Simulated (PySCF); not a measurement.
Choosing a molecule for a target property.

Species are written as SMILES; each is one conformer at its optimised geometry, gas phase, non-relativistic unless stated; the electronic structure was computed with PySCF and density fitting.

The conformers computed, where there is a choice (atom-mapped SMILES and torsion angles):
- `[SiH3:1][O:2][c:3]1[cH:4][cH:5][s:6][cH:7]1`: Si1–O2–C3–C4 180°
- `[CH:1]#[C:2][CH2:3][C:4](=[O:5])[SiH2:6][SH:7]`: C2–C3–C4–O5 -146°, C3–C4–Si6–S7 168°, H–S7–Si6–C4 6°
- `[CH2:1]=[CH:2][SiH2:3][O:4][CH:5]=[C:6]=[S:7]`: C1–C2–Si3–O4 -177°, C2–Si3–O4–C5 180°, Si3–O4–C5–C6 1°

The conformers of `O=CC1(F)CCOCC1` and `CO[C@@H]1C[C@@H](F)[C@H]2O[C@H]21` aren't listed.

**Question.** Wanted: lowest triplet excitation (Tamm–Dancoff) below 1.7 eV (TDA PBE0/def2-SVPD) and lowest singlet excitation below 4 eV (TDDFT PBE0/def2-SVPD), at GFN2-xTB geometries. Which candidate meets both?
A. `C1(=S)O[Si@H](C=C1)C`
B. `c1sccc1O[SiH3]`
C. `C=C[SiH2]OC=C=S`
D. `S[SiH2]C(CC#C)=O`
E. `[C@H]12[C@H]([C@@H](C[C@H]1F)OC)O2`
F. `O=CC1(F)CCOCC1`

**Answer.** C. Computed values:
```
                           species  lowest triplet excitation (Tamm–Dancoff)  lowest singlet excitation
                   C=C[SiH2]OC=C=S                                   1.19 eV                    1.63 eV
              C1(=S)O[Si@H](C=C1)C                                   2.11 eV                    2.50 eV
                  S[SiH2]C(CC#C)=O                                   2.94 eV                    3.60 eV
                    O=CC1(F)CCOCC1                                   3.49 eV                    4.11 eV
                    c1sccc1O[SiH3]                                   3.76 eV                    5.38 eV
[C@H]12[C@H]([C@@H](C[C@H]1F)OC)O2                                   7.06 eV                    7.20 eV
```

**Question.** Wanted: HOMO–LUMO gap below 5 eV (PBE0/def2-SVPD) and dipole moment above 2 D (PBE0/def2-SVPD), at GFN2-xTB geometries. Which candidate meets both?
A. `C(=C)[SiH2]OC=C=S`
B. `[SiH3]OC1=CSC=C1`
C. `C(=O)([SiH2]S)CC#C`
D. `C[Si@H]1C=CC(=S)O1`

**Answer.** D. Computed values:
```
           species  HOMO–LUMO gap  dipole moment
 C(=C)[SiH2]OC=C=S        3.39 eV         1.37 D
C[Si@H]1C=CC(=S)O1        4.01 eV         5.14 D
C(=O)([SiH2]S)CC#C        5.50 eV         3.13 D
  [SiH3]OC1=CSC=C1        6.16 eV         0.52 D
```

Timing: 6 timed runs behind this (TDDFT PBE0/def2-SVPD; inputs of 13 to 18 atoms) took 34 s to 1.8 min of wall time each (median 56 s), on one thread of various Arm Neoverse processors. The hosts were shared, so the times are rough.
